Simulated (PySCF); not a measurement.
The vertical singlet excitations below were computed for one of the candidates. Method used: TDDFT CAM-B3LYP/def2-SVPD, vertical, gas phase, core orbitals frozen in the response (PySCF 2.14.0, density-fitted response routines). Geometries: PBE0-D3(BJ)/def2-SVP, one conformer each.

```json
{"state": "S1", "E (eV)": "7.24", "f": "0.033", "main configurations (H = HOMO, L = LUMO)": "H→L (82%), H→L+1 (8%)"}
{"state": "S2", "E (eV)": "8.19", "f": "0.0014", "main configurations (H = HOMO, L = LUMO)": "H→L+1 (63%), H→L+4 (17%), H→L+2 (9%)"}
{"state": "S3", "E (eV)": "8.25", "f": "0.026", "main configurations (H = HOMO, L = LUMO)": "H→L+2 (56%), H→L+4 (16%), H→L+5 (12%)"}
{"state": "S4", "E (eV)": "8.49", "f": "0.020", "main configurations (H = HOMO, L = LUMO)": "H→L+3 (72%), H→L+6 (11%)"}
{"state": "S5", "E (eV)": "8.59", "f": "0.0009", "main configurations (H = HOMO, L = LUMO)": "H→L+4 (36%), H→L+2 (14%), H→L+1 (13%)"}
{"state": "S6", "E (eV)": "8.77", "f": "0.060", "main configurations (H = HOMO, L = LUMO)": "H-1→L (69%)"}
```

Question: Which structure fits?
A. `CC#C[C@]1(F)CCOC1`
B. `O=C[C@@]12CC[C@@H]1C[C@@H]2F`
C. `C=C1C(=C)[C@@H](OC)[C@@H]1F`
D. `C#C[C@@H]1CC[C@]1(F)OC`
E. `FCC(C)(COC)C`

Answer: E. Its S1, at 7.24 eV, is the highest among the candidates; the nearest of the others has S1 at 6.37 eV. S1 is HOMO→LUMO (82%), HOMO→LUMO+1 (8%). Löwdin shares by element: HOMO oxygen 57%, carbon 20% or more, hydrogen 5% or more (atoms not listed hold the other 19%); LUMO carbon 29% or more, hydrogen 14% or more (atoms not listed hold the other 57%). At the same level the other candidates give, for their lowest levels:
- `C=C1C(=C)[C@@H](OC)[C@@H]1F`: 5.29 eV (f 0.296); 5.83 eV (f 0.058); 6.52 eV (f 0.012); 6.83 eV (f 0.011); 6.93 eV (f 0.003); T1 3.00 eV; HOMO -8.24, LUMO -0.41 eV
- `CC#C[C@]1(F)CCOC1`: 6.18 eV (f 0.000); 6.64 eV (f 0.001); 6.83 eV (f 0.000); 7.08 eV (f 0.012); 7.19 eV (f 0.006); T1 5.27 eV; HOMO -8.85, LUMO 1.06 eV
- `C#C[C@@H]1CC[C@]1(F)OC`: 6.37 eV (f 0.000); 6.61 eV (f 0.003); 6.62 eV (f 0.004); 7.51 eV (f 0.034); 7.68 eV (f 0.036); T1 5.25 eV; HOMO -8.95, LUMO 1.33 eV
- `O=C[C@@]12CC[C@@H]1C[C@@H]2F`: 4.18 eV (f 0.000); 6.50 eV (f 0.047); 6.75 eV (f 0.053); 7.40 eV (f 0.016); 7.65 eV (f 0.015); T1 3.60 eV; HOMO -8.99, LUMO -0.03 eV

The values belong to the conformer `[CH3:1][O:2][CH2:3][C:4]([CH3:5])([CH3:6])[CH2:7][F:8]`: C1–O2–C3–C4 -178°, O2–C3–C4–C5 -178°, C3–C4–C7–F8 -178°.
Triplets come from the Tamm–Dancoff approximation.

Time and hardware: 5 timed runs behind this (TDDFT CAM-B3LYP/def2-SVPD; inputs of 18 to 21 atoms) needed 1.8 to 12 min of wall time each (median 6.3 min), on one thread (processor not recorded).
